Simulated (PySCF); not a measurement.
ThF: energy against distance

Set-up: basis Th ANO-RCC-VDZP, F ANO-RCC-VDZP; spin-free X2C with a Gaussian nucleus; PySCF 2.14. Energies in eV from Th (6d2 7s2) + F in their ground configurations at the same level. State: doublet, about 0.2 electrons in the 5f shell (Mulliken).

All columns are M06. A positive dipole means Th(−)F(+).

| R (Å) | E (eV) | μ (D) | Mulliken charge on Th (basis-dependent) | HOMO (eV) | LUMO (eV) | Mayer bond order | ⟨S²⟩ |
| --- | --- | --- | --- | --- | --- | --- | --- |
| 1.844 | -6.139 | -0.66 | 0.26 | -4.16 | -1.86 | 1.23 | 0.76 |
| 1.926 | -6.578 | -1.17 | 0.33 | -4.32 | -2.00 | 1.15 | 0.76 |
| 1.988 | -6.734 | -1.54 | 0.37 | -4.44 | -2.10 | 1.09 | 0.76 |
| 2.049 | -6.779 | -1.90 | 0.40 | -4.55 | -2.20 | 1.04 | 0.76 |
| 2.111 | -6.740 | -2.26 | 0.43 | -4.66 | -2.29 | 1.00 | 0.76 |
| 2.192 | -6.591 | -2.72 | 0.47 | -4.81 | -2.42 | 0.94 | 0.76 |
| 2.295 | -6.303 | -3.30 | 0.51 | -4.96 | -2.58 | 0.88 | 0.77 |
| 2.418 | -5.870 | -3.97 | 0.54 | -5.09 | -2.75 | 0.82 | 0.78 |

A fit through these points gives, at Re = 2.048 Å, μ = -1.90 D and dμ/dR = -5.86 D/Å; the reduced mass is 17.56 u.

Q: How strong is the fundamental in the double-harmonic approximation, I = 42.26·(dμ/dR)²/μred km/mol?

A: I = 42.26·(-5.86)²/17.56 = 82.6 km/mol at M06.

These are scalar-relativistic numbers at best; spin–orbit coupling would shift them, the dissociation energy most. With d or f electrons several states lie close, and the lowest PBE0 determinant need not be the measured ground state.
